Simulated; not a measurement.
Effect of the nuclear size on the lawrencium ion Lr25+, [Xe] 4f14 5d10. Calculated with a radial shooting solver on a logarithmic mesh with Libxc functionals: Dirac Kohn-Sham, PBE, spin-unpolarised, spherical densities, finite nucleus; Fermi nuclear charge, rms radius 5.95 fm. The rms radius is varied about that value; shifts are against it.

rms radius (fm)	total energy shift (eV)	density at nucleus (e/bohr^3)	1s1/2 shift (meV)	2s1/2 shift (meV)	5s1/2 shift (meV)	5p1/2 shift (meV)	5d5/2 shift (meV)	6s1/2 (empty) shift (meV)	6p1/2 (empty) shift (meV)
5.1497	-273	1.751e+07	-101000	-19400	-395	-46.5	13.4	-145	-18.0
5.56	-134	1.654e+07	-49700	-9490	-193	-22.8	6.54	-70.9	-8.81
5.9465	0	1.573e+07	0.000	0.000	0.000	0.000	0.000	0.000	0.000
6.4103	163	1.488e+07	60700	11600	236	28.0	-8.00	86.6	10.8
7.2131	453	1.362e+07	169000	32100	655	78.0	-22.2	240	30.1

Slopes of the eigenvalues against <r^2> in GHz/fm^2, as finite differences over the two radii next to the reference (eigenvalue slopes, not the field-shift constants of lines): 1s1/2 2620000, 2s1/2 501000, 5s1/2 10200, 5p1/2 1210, 5d5/2 -346, 6s1/2 (empty) 3740, 6p1/2 (empty) 466.

Run times: 5 timed runs behind this needed 0.21 s of wall time each, on one thread of Arm Neoverse N1. The hosts were shared with other jobs.
